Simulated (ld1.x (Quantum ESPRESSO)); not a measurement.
## Gd (Z = 64): PAW pseudisation with PW91, fully relativistic reference atom.

Input for ld1.x (Quantum ESPRESSO) 7.5:

```
&input
   title='Gd', zed=64., rel=2, dft='PW91', iswitch=3,
   config='[Xe] 4f6.5 5d1.5 6s2 6p0', rel_dist='average',
   nld=7, rlderiv=2.70, eminld=-6.0, emaxld=5.0, deld=0.02
 /
 &inputp
   pseudotype=3, lpaw=.true., tm=.true., lloc=-1, rcloc=2.40,
   nlcc=.true., new_core_ps=.true., rcore=0.40,
   which_augfun='PSQ', rmatch_augfun_nc=.true.,
   file_pseudopw='Gd.UPF', file_wfcaegen='ae.wfc', file_wfcncgen='nc.wfc', file_beta='beta', file_chi='chi', file_wfcusgen='us.wfc'
 /
8
5S  1  0   2.00   0.00  1.70  2.15  0.0
6S  2  0   2.00   0.00  1.70  2.15  0.0
5P  2  1   6.00   0.00  2.30  2.50  0.0
6P  3  1   0.00   0.00  2.30  2.50  0.0
5D  3  2   1.50   0.00  0.55  0.75  0.0
5D  3  2   0.00   0.10  0.55  0.75  0.0
4F  4  3   6.50   0.00  1.00  1.10  0.0
4F  4  3   0.00   0.50  1.00  1.10  0.0
 &test
   configts(1)='4f6.5 5s2 5p6 5d1.5 6s2 6p0'
 /
```

Command:

```bash
ld1.x < Gd.in > Gd.out
```

Output (shortened: banner, matrices, multipoles, cross overlaps and the repeated all-electron block are left out):

```
[... start of the log left out ...]
     Speed at rcutus      0.215 a.u.,  v/c =  0.001568,  (v/c)^2 =  0.00000246

     Wfc 5D LC norm =  0.99992452 SC norm =  0.00007540 missing  0.00000008
     Speed at rcutus      0.169 a.u.,  v/c =  0.001234,  (v/c)^2 =  0.00000152

     Wfc 5D LC norm =  0.99992931 SC norm =  0.00006556 missing  0.00000514
     Speed at rcutus      0.241 a.u.,  v/c =  0.001760,  (v/c)^2 =  0.00000310

     Wfc 4F LC norm =  0.99944636 SC norm =  0.00055364 missing  0.00000000
     Speed at rcutus      2.178 a.u.,  v/c =  0.015891,  (v/c)^2 =  0.00025253

     Wfc 4F LC norm =  0.99945623 SC norm =  0.00054364 missing  0.00000014
     Speed at rcutus      2.200 a.u.,  v/c =  0.016053,  (v/c)^2 =  0.00025771
      Wfc-us  5S rcutus= 2.151  Estimated cut-off energy=    11.99 Ry
      Wfc-us  6S rcutus= 2.151  Estimated cut-off energy=    24.17 Ry
      Wfc-us  5P rcutus= 2.500  Estimated cut-off energy=    13.87 Ry
      Wfc-us  5P rcutus= 2.500  Estimated cut-off energy=    13.70 Ry
      Wfc-us  6P rcutus= 2.500  Estimated cut-off energy=    25.87 Ry
      Wfc-us  6P rcutus= 2.500  Estimated cut-off energy=    25.33 Ry
      Wfc-us  5D rcutus= 0.753  Estimated cut-off energy=   272.93 Ry
      Wfc-us  5D rcutus= 0.753  Estimated cut-off energy=   264.89 Ry
      Wfc-us  5D rcutus= 0.753  Estimated cut-off energy=   276.09 Ry
      Wfc-us  5D rcutus= 0.753  Estimated cut-off energy=   267.65 Ry
      Wfc-us  4F rcutus= 1.095  Estimated cut-off energy=   131.64 Ry
      Wfc-us  4F rcutus= 1.095  Estimated cut-off energy=   131.54 Ry
      Wfc-us  4F rcutus= 1.095  Estimated cut-off energy=   146.11 Ry
      Wfc-us  4F rcutus= 1.095  Estimated cut-off energy=   144.65 Ry

     Required augmentation: PSQ   radius:    2.500000

 %%%%%%%%%%%%%%%%%%%%%%%%%%%%%%%%%%%%%%%%%%%%%%%%%%%%%%%%%%%%%%%%%%%%%%%%%%%%%%
     Error in routine find_q (1):
     problem finding q
 %%%%%%%%%%%%%%%%%%%%%%%%%%%%%%%%%%%%%%%%%%%%%%%%%%%%%%%%%%%%%%%%%%%%%%%%%%%%%%

     stopping ...
```

The run stopped because no Bessel wave vectors were found for the pseudised augmentation function at its matching radius.

The run took about 0.27 s on one core of a shared server CPU.
